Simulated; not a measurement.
Results of a calculation; reference values are marked as such.
Db, 105 electrons, occupied as [Rn] 5f14 6d3 7s2 (the NIST ground configuration). Code: a radial shooting solver on a logarithmic mesh with Libxc functionals. Model: scalar-relativistic Kohn-Sham, r2SCAN, spin-unpolarised, spherical densities, finite nucleus; meta-GGA in the generalised Kohn-Sham scheme; Fermi nuclear charge, rms radius 5.96 fm (estimated from 0.836 A^(1/3) + 0.57 fm); hard spherical wall at 2 bohr.

Local quantities along the radius. ELF = 1/(1 + alpha^2) is the electron localisation function; alpha = (tau - tau_W)/tau_unif compares the Pauli kinetic energy density with that of the uniform gas; s = |grad rho|/(2 (3 pi^2)^(1/3) rho^(4/3)) is the reduced gradient. tau is taken from the large components.

r (bohr),ELF,alpha,s
0.0004795,1.000,0.01246,1.369
0.0005493,1.000,0.01329,1.275
0.0006243,1.000,0.01419,1.194
0.0007153,1.000,0.01530,1.115
0.0008129,1.000,0.01652,1.048
0.0009314,1.000,0.01803,0.9853
0.001059,1.000,0.01971,0.9325
0.001213,1.000,0.02184,0.8831
0.001378,0.999,0.02426,0.8427
0.001579,0.999,0.02738,0.8060
0.001795,0.999,0.03101,0.7769
0.002056,0.999,0.03583,0.7517
0.002337,0.998,0.04158,0.7332
0.002678,0.998,0.04945,0.7189
0.003068,0.996,0.05984,0.7101
0.003487,0.995,0.07288,0.7068
0.003994,0.992,0.09171,0.7084
0.00454,0.987,0.1163,0.7146
0.005201,0.977,0.1531,0.7258
0.005912,0.960,0.2030,0.7398
0.006773,0.927,0.2800,0.7563
0.007698,0.871,0.3855,0.7702
0.008819,0.770,0.5460,0.7766
0.01002,0.639,0.7512,0.7660
0.01148,0.492,1.016,0.7250
0.01305,0.388,1.256,0.6508
0.01495,0.337,1.403,0.5394
0.01713,0.352,1.358,0.4209
0.01947,0.422,1.170,0.3342
0.02231,0.538,0.9266,0.2882
0.02535,0.647,0.7387,0.2870
0.02905,0.725,0.6156,0.3182
0.03301,0.752,0.5748,0.3656
0.03782,0.725,0.6160,0.4226
0.04299,0.639,0.7512,0.4665
0.04925,0.495,1.009,0.4747
0.05597,0.379,1.280,0.4180
0.06413,0.352,1.358,0.3021
0.07347,0.438,1.133,0.2100
0.0835,0.575,0.8600,0.1982
0.09567,0.680,0.6864,0.2515
0.1087,0.694,0.6638,0.3316
0.1246,0.602,0.8132,0.4117
0.1416,0.435,1.139,0.4259
0.1622,0.327,1.434,0.3179
0.1844,0.389,1.254,0.1860
0.2112,0.568,0.8716,0.1627
0.2401,0.687,0.6751,0.2360
0.275,0.699,0.6567,0.3573
0.3126,0.597,0.8210,0.4746
0.3581,0.397,1.231,0.5252
0.4103,0.298,1.537,0.4008
0.4663,0.395,1.237,0.2491
0.5343,0.565,0.8771,0.2332
0.6072,0.616,0.7892,0.2948
0.6957,0.580,0.8517,0.3617
0.7907,0.525,0.9517,0.3969
0.9059,0.487,1.027,0.4050
1.03,0.470,1.061,0.3946
1.18,0.485,1.031,0.3790
1.341,0.562,0.8830,0.4325
1.536,0.664,0.7121,0.7812
1.746,0.591,0.8324,2.365

On this mesh the ELF has minima near r = 0.015, 0.064, 0.16, 0.41, 1.0 bohr, which separate the shells, and maxima near 0.033 (0.75), 0.11 (0.69), 0.28 (0.70), 0.61 (0.62), 1.5 (0.66).

Self-consistent cycle (total energy in hartree, residual of the potential): 1: -39419.72545, 2e+01; 2: -39428.11897, 9e+00; 3: -39429.92844, 2e+00; 4: -39429.97626, 1e-01; 5: -39430.06549, 7e-02; 6: -39430.06455, 1e-02; 7: -39430.06552, 3e-04; 8: -39430.06552, 1e-04; 9: -39430.06553, 9e-06; 10: -39430.06553, 5e-06.

Time and hardware: the calculation behind this took 0.22 s on one thread (processor not recorded).
